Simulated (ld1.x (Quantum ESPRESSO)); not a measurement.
## Pu (Z = 94) TM: all-electron and pseudo phase curves

* Element: Pu
* Generator: ld1.x (Quantum ESPRESSO) 7.5
* Type: norm-conserving Troullier–Martins (Kleinman–Bylander form)
* Functional: PBE
* Relativity: scalar-relativistic
* Frozen core: [Xe] 4f14 5d10 6s2
* Valence charge: 14
* Reference configuration: 5f6 6p6 6d0 7s2 7p0
* Partial waves: 7s (bound): rc 3.15 bohr; 6d (bound, empty): rc 3.30 bohr; 5f (bound): rc 1.55 bohr; 6p (bound): rc 2.40 bohr
* Local potential: the p channel
* Core correction: a·sin(br)/r model core, default radius (core density twice the valence density)

The phase is arctan(r·u′/u) with u = r·R(r), unwrapped; energies in Ry, scanned from -4 to 5 Ry. A pole is an energy at which the radial function vanishes at the test radius. The pseudo phase is shifted by a multiple of π to meet the all-electron one at the reference energy, and phase errors are pseudo minus all-electron; the curves can meet again beyond the range given. Levels narrower than the energy grid can be missing from the lists of poles.

Task: For each channel, where are the poles, and over which energies does the pseudopotential scatter like the atom?

Result:

```json
{"channel": "s", "radius (bohr)": "3.58", "reference energy (Ry)": "-0.28", "poles, all-electron": "-3.59, 1.05", "poles, pseudo": "-0.65, 1.06, 4.57", "unbroken range about the reference energy with phases within 0.05 rad": "-0.6 to 2.2", "phase error 1 Ry above the reference energy (rad)": "+0.004"}
{"channel": "p", "radius (bohr)": "3.58", "reference energy (Ry)": "-1.64", "poles, all-electron": "-1.58, 2.32", "poles, pseudo": "-1.58, 2.02", "unbroken range about the reference energy with phases within 0.05 rad": "below 0.1", "phase error 1 Ry above the reference energy (rad)": "-0.004"}
{"channel": "d", "radius (bohr)": "3.58", "reference energy (Ry)": "-0.10", "poles, all-electron": "0.45, 4.31", "poles, pseudo": "0.44, 3.97", "unbroken range about the reference energy with phases within 0.05 rad": "below 1.6", "phase error 1 Ry above the reference energy (rad)": "-0.005"}
{"channel": "f", "radius (bohr)": "3.58", "reference energy (Ry)": "-0.14", "poles, all-electron": "-0.10, 2.72", "poles, pseudo": "-0.10, 2.74", "unbroken range about the reference energy with phases within 0.05 rad": "below 4.1", "phase error 1 Ry above the reference energy (rad)": "-0.007"}
```

Note: ghost state, extra bound levels that the all-electron valence spectrum of the same l lacks: s at -9.0 eV. A true bound ghost makes a file unfit for plane-wave use.

Phases in the d channel:

```tsv
E (Ry)	all-electron	pseudo
-4.00	1.429	1.429
-3.76	1.424	1.424
-3.52	1.419	1.419
-3.28	1.413	1.413
-3.04	1.407	1.407
-2.80	1.399	1.399
-2.56	1.391	1.391
-2.32	1.381	1.381
-2.08	1.369	1.369
-1.84	1.354	1.354
-1.60	1.336	1.336
-1.36	1.311	1.311
-1.12	1.277	1.277
-0.88	1.223	1.223
-0.64	1.125	1.125
-0.40	0.877	0.876
-0.16	-0.157	-0.158
0.08	-1.238	-1.238
0.32	-1.503	-1.505
0.56	-1.618	-1.620
0.80	-1.695	-1.699
1.04	-1.766	-1.774
1.28	-1.850	-1.865
1.52	-1.976	-2.012
1.76	-2.222	-2.329
2.00	-2.833	-3.153
2.24	-3.771	-4.006
2.48	-4.228	-4.335
2.72	-4.416	-4.479
2.96	-4.515	-4.560
3.20	-4.576	-4.612
3.44	-4.619	-4.651
3.68	-4.651	-4.681
3.92	-4.677	-4.707
4.16	-4.699	-4.731
4.40	-4.719	-4.754
4.64	-4.738	-4.778
4.88	-4.757	-4.805
```

The phases are scanned on a grid, which can step over a narrow ghost, so a range of agreement may be shorter than given.

Timing: the calculation behind this took 3.4 s of wall time on one thread (processor not recorded).
